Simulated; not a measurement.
Reactions of `C[NH][GeH2][Cl]`.

Computed with an electronic-structure code on PBE0-D4/def2-TZVP structures; ΔE is electronic, products minus reactants. CBS: MP2 limit from def2 TZ/QZ plus the TZ coupled-cluster correction, frozen cores. Elements past krypton have def2 core potentials. For Ge, Sn outer-core shells are correlated without core-valence functions, which leaves a few kJ/mol of doubt a bond. Scalar relativity is left out up to krypton. One conformer a species, not always the lowest.

Problem. Order these by ΔE at CCSD(T)/CBS, lowest first. (Best estimate.)
A. `C[NH][GeH2][Cl]` + `[NH2][Al]([OH])[SiH3]` → `C[O][Al]([NH2])[SiH3]` + `[NH2][GeH2][Cl]`
B. `C[NH][GeH2][Cl]` + `O[SiH2]F` → `F[SiH2][O][GeH2][Cl]` + CH₃NH₂
C. `C[NH][GeH2][Cl]` + `N[SiH](F)Cl` → `F[SiH](Cl)[NH][GeH2][Cl]` + CH₃NH₂
D. `C[NH][GeH2][Cl]` + `C[CH2][SnH2][F]` → `C[NH][GeH3]` + `C[CH2][SnH]([F])[Cl]`

Solution. B (-26.8 kJ/mol), D (-14.4 kJ/mol), C (-2.3 kJ/mol), A (+23.8 kJ/mol).

Largest T1 diagnostic: 0.013, for `[NH2][Al]([OH])[SiH3]`.

Wall-clock times of runs on species here: PBE0-D4/def2-TZVP vibrational analysis (9 runs), 25 s to 2.8 min each. They ran on 2 to 4 threads of Arm Neoverse V1 or Intel Xeon at 2.8 GHz (where recorded). Some shared hosts; development build.
